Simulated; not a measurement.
Values are calculated unless marked as measured or tabulated.
Species: the zirconium ion Zr+. Configuration: [Ar] 3d10 4s2 4p5.5 4d2.5 5s1 (fractional occupations, a model configuration).

Code: a radial shooting solver on a logarithmic mesh with Libxc functionals. Model: scalar-relativistic Kohn-Sham, AM05, spin-polarised, spherical densities, finite nucleus; open shells are filled with parallel spins first (spin-orbit coupling, left out, can overturn this in heavy ions); Fermi nuclear charge, rms radius 4.2694 fm.

Energy parts (eV):
part                       energy
total                  -97798.364
kinetic                100532.123
electron-nucleus      -235289.667
Hartree                 39951.296
exchange-correlation    -2992.117

Orbitals (lengths in bohr, moments of r in powers of bohr; <r^-3> diverges for s and p1/2; r(90%) holds 90 % of the orbital's charge):
orbital,occ.,eigenvalue (eV),r(90%),<1/r>,<r^-3>,<r^2>
1s up,1,-17809.06,0.0664,41.21,-,0.001856
1s down,1,-17808.97,0.0664,41.21,-,0.001856
2s up,1,-2475.266,0.251,9.240,-,0.03123
2s down,1,-2474.998,0.251,9.240,-,0.03123
2p up,3,-2209.356,0.231,9.008,2150,0.02458
2p down,3,-2209.117,0.231,9.008,2150,0.02458
3s up,1,-412.0238,0.680,3.137,-,0.2417
3s down,1,-411.7898,0.679,3.136,-,0.2416
3p up,3,-325.4216,0.701,2.980,346.2,0.2494
3p down,3,-325.1604,0.700,2.980,346.2,0.2492
3d up,5,-183.0199,0.728,2.740,45.07,0.2480
3d down,5,-182.6792,0.727,2.741,45.09,0.2474
4s up,1,-62.8038,1.77,1.119,-,1.665
4s down,1,-60.9370,1.76,1.126,-,1.646
4p up,3,-40.7590,2.03,0.9809,45.70,2.135
4p down,2.5,-38.6970,2.01,0.9897,46.68,2.100
4d up,2.5,-11.3689,3.30,0.6431,2.778,5.151
5s up,1,-10.7883,4.78,0.3895,-,12.25
4d down,0,-8.9639,3.44,0.6401,2.800,5.475

The highest occupied level is 5s up at -10.788 eV. Summed over all electrons, <r^2> = 44.77 bohr^2, which gives a Langevin (diamagnetic) susceptibility term of -35.5 x 10^-6 cm^3/mol.

The calculation behind this took 0.2 s on one thread (processor not recorded).
